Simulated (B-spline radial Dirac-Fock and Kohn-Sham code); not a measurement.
# Cross section and asymmetry of the 6p1/2 subshell of Cf

System: neutral californium in the configuration [Rn] 5f9 7s2 7p1 (not the ground configuration). The computed 6p1/2 threshold is 45.07 eV; without correlation, outer thresholds are uncertain by 1 to 2 eV. With an open shell the threshold is an average over the terms of the final ion.

Input file task.json (cfg lists n, l and occupation; rrms is the nuclear radius in fm):

```json
{"items": [{
  "Z": 98,
  "q": 0,
  "cfg": [[1, 0, 2], [2, 0, 2], [2, 1, 6], [3, 0, 2], [3, 1, 6], [3, 2, 10], [4, 0, 2], [4, 1, 6], [4, 2, 10], [4, 3, 14], [5, 0, 2], [5, 1, 6], [5, 2, 10], [5, 3, 9], [6, 0, 2], [6, 1, 6], [7, 0, 2], [7, 1, 1]],
  "A": 251,
  "rrms": 5.8435,
  "do": ["binding", "quiet", "photo", "scan"],
  "hv": [21.22, 35.9, 51.8, 80, 144.0, 300, 428.0, 695.0, 1486.9, 2790.0, 5780.0, 9251.7, 12000, 30000, 67300.0, 150000]
}]}
```

Command: `python xray_run.py task.json out`

These are calculated numbers from an atomic code on a B-spline grid; the model is Dirac-Hartree-Slater photoionisation with all multipoles and Dirac-Fock thresholds. Interchannel coupling and autoionising resonances are not included, so magnitudes near threshold are approximate.

```csv
kinetic energy (eV),σ (Mb),β
1.5,4.75,1.35
1.9,4.71,1.42
2.3,4.66,1.49
2.9,4.58,1.55
3.7,4.46,1.62
4.6,4.30,1.68
5.7,4.09,1.73
7.2,3.81,1.78
9.0,3.47,1.83
11.2,3.07,1.86
14.0,2.63,1.89
17.5,2.18,1.90
21.9,1.76,1.91
27.4,1.36,1.90
34.2,1.02,1.87
42.8,0.753,1.82
53.5,0.535,1.74
66.9,0.365,1.64
83.7,0.240,1.51
104.7,0.153,1.33
130.9,0.0948,1.11
163.6,0.0577,0.85
204.6,0.0352,0.56
255.8,0.0217,0.29
319.9,0.0138,0.07
400.0,0.00911,0.00
```

The cross section shows no minimum in this range. It is largest at the lowest energy, 4.75 Mb. β ranges from 0.00 (at 400.0 eV) to 1.91.
